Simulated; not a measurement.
Reactions of C$_{2}$H$_{6}$F$_{2}$Si, SMILES `CC[SiH](F)F`.

Isolated molecules relaxed with PBE0-D4/def2-TZVP; ΔE leaves out vibrations. CCSD(T)/CBS is the MP2 limit (def2-TZVPP, def2-QZVPP) plus CCSD(T) − MP2 in def2-TZVPP, frozen cores. This one scheme is used for every species. DFT in def2-TZVPP. Elements past krypton have def2 core potentials. For Sn outer-core shells are correlated without core-valence functions, which leaves a few kJ/mol of doubt a bond. One conformer a species, not always the lowest.

```json
{"reaction": "`CC[SiH](F)F` → `FC[SiH2]CF`", "CCSD(T)/CBS(def2) (kJ/mol)": "479"}
{"reaction": "`CC[SiH](F)F` + acetic acid → `CC(=O)O[SiH](F)F` + ethane", "CCSD(T)/CBS(def2) (kJ/mol)": "?"}
{"reaction": "`CC[SiH](F)F` + `C#COC(C)O` → `CC[SiH](O)F` + `C#COC(C)F`", "CCSD(T)/CBS(def2) (kJ/mol)": "54"}
{"reaction": "`CC[SiH](F)F` + H₂O → `O[SiH](F)F` + ethane", "CCSD(T)/CBS(def2) (kJ/mol)": "-117"}
{"reaction": "`CC[SiH](F)F` + `[BH2][SnH]([OH])[F]` → `B[SiH](F)CC` + `[OH][SnH]([F])[F]`", "CCSD(T)/CBS(def2) (kJ/mol)": "121"}
{"reaction": "`CC[SiH](F)F` + H₂O → `CC[SiH](O)F` + H–F", "CCSD(T)/CBS(def2) (kJ/mol)": "44"}
{"reaction": "`CC[SiH](F)F` + `BO` → `BOC[SiH](F)F` + CH₄", "CCSD(T)/CBS(def2) (kJ/mol)": "59"}
{"reaction": "`CC[SiH](F)F` + `B1CN1` → `CN1BC1` + `C[SiH](F)F`", "CCSD(T)/CBS(def2) (kJ/mol)": "?"}
{"reaction": "`CC[SiH](F)F` + `[AlH2][O][SiH2]S` → `F[SiH](F)O[SiH2]S` + `C[CH2][AlH2]`", "CCSD(T)/CBS(def2) (kJ/mol)": "?"}
{"reaction": "`CC[SiH](F)F` + `N[Si@@H]1S[C@@H]1F` → `CC[Si](F)(F)F` + `N[SiH]1CS1`", "CCSD(T)/CBS(def2) (kJ/mol)": "-259"}
```

Question: Fill in the missing values. (Best estimate.)

Answer: Computed: `CC[SiH](F)F` + acetic acid → `CC(=O)O[SiH](F)F` + ethane: -98.9 kJ/mol; `CC[SiH](F)F` + `B1CN1` → `CN1BC1` + `C[SiH](F)F`: +0.9 kJ/mol; `CC[SiH](F)F` + `[AlH2][O][SiH2]S` → `F[SiH](F)O[SiH2]S` + `C[CH2][AlH2]`: +48.9 kJ/mol.

Largest T1 diagnostic: 0.015, for `[OH][SnH]([F])[F]`.

Wall times of runs on species here (2 to 13 atoms): PBE0-D4/def2-TZVPP single point (26 runs), 0.15 to 4.9 s each on 2 to 4 threads, plus one NVIDIA H100 GPU for one of the runs; CCSD(T)/def2-TZVPP single point (26 runs), 0.25 s to 6.5 min each on 2 to 4 threads, plus one NVIDIA H100 GPU for 2 of the runs. They ran on various AMD EPYC, Arm Neoverse and Intel Xeon processors (where recorded). Some hosts and some GPUs were shared with other jobs. The program was a development build.
